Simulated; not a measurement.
Start from `C[O][In]([CH3])[F]` and change one element to get `C[O][In]([CH3])[Cl]`.

PBE0-D4/def2-TZVP geometries, multiplicity 1. Each molecule was computed in one conformer, which needn't be the lowest.

Elements past krypton have def2 core potentials.

| property | `C[O][In]([CH3])[F]` |
| --- | --- |
| LUMO energy (PBE0/def2-TZVPP) / eV | -1.22 |
| HOMO–LUMO gap (ωB97M-V/def2-TZVPP) / eV | 10.39 |
| LUMO energy (B3LYP/def2-TZVPP) / eV | -1.56 |
| LUMO energy (ωB97M-V/def2-TZVPP) / eV | 0.45 |
| LUMO energy (PBE/def2-TZVPP) / eV | -2.11 |
| HOMO energy (B3LYP/def2-TZVPP) / eV | -7.31 |

What does the change do to each property? (Estimate.)

The calculation gave: 
```
                               property  `C[O][In]([CH3])[Cl]`  shift
     LUMO energy (PBE0/def2-TZVPP) / eV                  -1.23  -0.01
HOMO–LUMO gap (ωB97M-V/def2-TZVPP) / eV                  10.34  -0.05
    LUMO energy (B3LYP/def2-TZVPP) / eV                  -1.55   0.01
  LUMO energy (ωB97M-V/def2-TZVPP) / eV                   0.37  -0.08
      LUMO energy (PBE/def2-TZVPP) / eV                  -2.11   0.00
    HOMO energy (B3LYP/def2-TZVPP) / eV                  -7.33  -0.02
```

B3LYP here is the variant with VWN-RPA as its local correlation; programs differ in this.

Positive LUMOs are unbound, so they and the gaps depend on the basis.

Wall times of runs on species here (11 atoms): PBE0-D4/def2-TZVPP single point (2 runs), 3.1 to 3.3 s each; B97M-V/def2-TZVPP single point, 11 s; wB97M-V/def2-TZVPP single point (2 runs), 11 to 13 s each; PBE0-D4/def2-TZVP relaxation (2 runs), 54 s to 2.4 min each; PBE0-D4/def2-TZVP vibrational analysis, 2.9 min. They ran on 4 threads of Arm Neoverse V2. The hosts were shared, so the times are rough. The program was a development build.
